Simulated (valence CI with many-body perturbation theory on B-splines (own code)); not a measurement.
# Energy levels of Rn LV

Computed by relativistic CI+MBPT: four valence electrons over a frozen Dirac-Fock core [Ar] 3d10, a basis of 11 s, 11 p, 9 d, 7 f, 5 g, 2 h, 1 i functions for each j, with the one-electron correlation potential Σ1 (screened to all orders), the two-electron term Σ2, the three-electron term Σ3, Breit, model QED; selected single and double excitations, second order for the rest (own B-spline code, finite nucleus).

The last digits are not significant, and no measured levels were compared; by estimate large intervals hold to a few tenths of a per cent, small ones and those within an open d or f shell to about a per cent.

Levels 1 to 45 of 71, with energies above the lowest level, (4s^2 4p1/2^2) J=0. "Leading %" is the weight of the configuration and term that name the level; weights of strongly mixed levels are sums over their largest components and can fall short. In the jj column 3d3/2^4 stands for four electrons in 3d with j = 3/2. Lifetimes count E1, E2, E3, M1 and M2 decay at the calculated energies, and are blank where another channel may lead or the interval is too uncertain; long ones can be off by a factor of two.

| No. | Configuration | Term | J | E (Ry) | Leading % | g | Lifetime | Leading jj |
| --- | --- | --- | --- | --- | --- | --- | --- | --- |
| 1 | 4s2 4p2 | 3P | 0 | 0.000 | 69 |  |  | 4s^2 4p1/2^2 (100 %) |
| 2 | 4s2 4p2 | 3P | 1 | 15.459 | 100 | 1.494 | 17.3 ns | 4s^2 4p1/2 4p3/2 (100 %) |
| 3 | 4s2 4p2 | 1D | 2 | 15.848 | 65 | 1.167 | 273 ns | 4s^2 4p1/2 4p3/2 (99 %) |
| 4 | 4s 4p3 | 3P° | 2 | 24.924 | 47 | 1.531 | 24.8 ps | 4s 4p1/2^2 4p3/2 (98 %) |
| 5 | 4s 4p3 | 3D° | 1 | 26.253 | 32 | 1.096 | 802 fs | 4s 4p1/2^2 4p3/2 (94 %) |
| 6 | 4s2 4p 4d | 3F° | 2 | 29.864 | 75 | 0.756 | 33.2 ps | 4s^2 4p1/2 4d3/2 (99 %) |
| 7 | 4s2 4p 4d | 3D° | 1 | 31.589 | 50 | 0.846 | 209 fs | 4s^2 4p1/2 4d3/2 (94 %) |
| 8 | 4s2 4p2 | 3P | 2 | 31.606 | 64 | 1.318 | 5.64 ns | 4s^2 4p3/2^2 (99 %) |
| 9 | 4s2 4p2 | 1S | 0 | 32.445 | 68 |  | 5.23 ns | 4s^2 4p3/2^2 (99 %) |
| 10 | 4s2 4p 4d | 3P° | 2 | 34.034 | 46 | 1.292 | 1.58 ps | 4s^2 4p1/2 4d5/2 (97 %) |
| 11 | 4s2 4p 4d | 3F° | 3 | 34.118 | 51 | 1.111 | 2.17 ps | 4s^2 4p1/2 4d5/2 (98 %) |
| 12 | 4s 4p2 4d | 3D | 1 | 39.439 | 44 | 0.448 | 10.6 ps | 4s 4p1/2^2 4d3/2 (99 %) |
| 13 | 4s 4p2 4d | 3D | 2 | 39.788 | 30 | 1.133 | 10.7 ps | 4s 4p1/2^2 4d3/2 (97 %) |
| 14 | 4s 4p3 | 3D° | 2 | 40.042 | 49 | 1.545 | 1.63 ps | 4s 4p1/2 4p3/2^2 (97 %) |
| 15 | 4s 4p3 | 3D° | 3 | 40.851 | 96 | 1.319 | 2.12 ps | 4s 4p1/2 4p3/2^2 (96 %) |
| 16 | 4s 4p3 | 3P° | 0 | 41.371 | 95 |  | 1.12 ps | 4s 4p1/2 4p3/2^2 (95 %) |
| 17 | 4s 4p3 | 3P° | 1 | 42.060 | 44 | 1.295 | 641 fs | 4s 4p1/2 4p3/2^2 (95 %) |
| 18 | 4s 4p3 | 1D° | 2 | 42.206 | 70 | 1.084 | 454 fs | 4s 4p1/2 4p3/2^2 (92 %) |
| 19 | 4s 4p3 | 3S° | 1 | 42.338 | 36 | 1.349 | 351 fs | 4s 4p1/2 4p3/2^2 (98 %) |
| 20 | 4s 4p2 4d | 3D | 3 | 43.377 | 35 | 1.346 | 1.95 ps | 4s 4p1/2^2 4d5/2 (97 %) |
| 21 | 4s 4p2 4d | 3F | 2 | 44.104 | 27 | 1.031 | 1.86 ps | 4s 4p1/2^2 4d5/2 (96 %) |
| 22 | 4s2 4p 4d | 3D° | 2 | 46.791 | 49 | 1.050 | 238 fs | 4s^2 4p3/2 4d3/2 (91 %) |
| 23 | 4s2 4p 4d | 3F° | 3 | 46.958 | 46 | 1.090 | 331 fs | 4s^2 4p3/2 4d3/2 (96 %) |
| 24 | 4s2 4p 4d | 3P° | 1 | 46.962 | 55 | 1.108 | 278 fs | 4s^2 4p3/2 4d3/2 (95 %) |
| 25 | 4s2 4p 4d | 3P° | 0 | 46.970 | 95 |  | 293 fs | 4s^2 4p3/2 4d3/2 (95 %) |
| 26 | 4s2 4p 4d | 3F° | 4 | 49.171 | 99 | 1.243 | 12.2 ns | 4s^2 4p3/2 4d5/2 (99 %) |
| 27 | 4s2 4p 4d | 3P° | 2 | 49.621 | 44 | 1.239 | 2.91 ps | 4s^2 4p3/2 4d5/2 (96 %) |
| 28 | 4s2 4p 4f | 3G | 3 | 49.626 | 71 | 0.820 | 2.74 ps | 4s^2 4p1/2 4f5/2 (97 %) |
| 29 | 4s2 4p 4f | 3F | 2 | 50.178 | 46 | 0.875 | 2.60 ps | 4s^2 4p1/2 4f5/2 (97 %) |
| 30 | 4s2 4p 4d | 3D° | 3 | 50.778 | 61 | 1.201 | 766 fs | 4s^2 4p3/2 4d5/2 (96 %) |
| 31 | 4s2 4p 4f | 3D | 3 | 50.957 | 51 | 1.196 | 2.89 ps | 4s^2 4p1/2 4f7/2 (97 %) |
| 32 | 4s2 4p 4f | 3G | 4 | 50.976 | 42 | 1.081 | 3.95 ps | 4s^2 4p1/2 4f7/2 (97 %) |
| 33 | 4s2 4p 4d | 1P° | 1 | 51.065 | 63 | 1.070 | 1.22 ps | 4s^2 4p3/2 4d5/2 (97 %) |
| 34 | 4p4 | 3P | 2 | 51.617 | 59 | 1.301 | 528 fs | 4p1/2^2 4p3/2^2 (87 %) |
| 35 | 4p4 | 1S | 0 | 52.339 | 56 |  | 560 fs | 4p1/2^2 4p3/2^2 (87 %) |
| 36 | 4s 4p2 4d | 5D | 0 | 54.079 | 82 |  | 6.52 ps | 4s 4p1/2 4p3/2 4d3/2 (96 %) |
| 37 | 4s 4p2 4d | 5D | 1 | 54.099 | 52 | 1.139 | 10.5 ps | 4s 4p1/2 4p3/2 4d3/2 (99 %) |
| 38 | 4s 4p2 4d | 5F | 2 | 54.147 | 44 | 1.087 | 2.47 ps | 4s 4p1/2 4p3/2 4d3/2 (95 %) |
| 39 | 4s 4p2 4d | 5F | 3 | 54.409 | 43 | 1.137 | 8.66 ps | 4s 4p1/2 4p3/2 4d3/2 (96 %) |
| 40 | 4s 4p2 4d | 3G | 4 | 55.168 | 30 | 1.168 | 17.5 ps | 4s 4p1/2 4p3/2 4d3/2 (93 %) |
| 41 | 4s 4p2 4d | 3F | 2 | 55.803 | 65 | 0.916 | 578 fs | 4s 4p1/2 4p3/2 4d3/2 (92 %) |
| 42 | 4s 4p2 4d | 3D | 3 | 56.106 | 31 | 1.283 | 308 fs | 4s 4p1/2 4p3/2 4d3/2 (91 %) |
| 43 | 4s 4p2 4d | 3P | 1 | 56.167 | 23 | 1.440 | 313 fs | 4s 4p1/2 4p3/2 4d3/2 (97 %) |
| 44 | 4s 4p2 4d | 3D | 2 | 56.227 | 29 | 1.391 | 262 fs | 4s 4p1/2 4p3/2 4d3/2 (93 %) |
| 45 | 4s 4p2 4d | 3D | 1 | 56.383 | 39 | 1.082 | 359 fs | 4s 4p1/2 4p3/2 4d3/2 (96 %) |

The ionisation energy to 4s2 4p 2P°_1/2 of the next ion comes out as 3435.1 eV (NIST: 3433 ± 5 eV (theoretical)). All 71 levels together are meant to be complete up to 61.805 Ry.

The calculation behind this took 2.7 min (wall time) on one thread of Intel Xeon 6975P-C (Granite Rapids). The host was shared with other jobs.
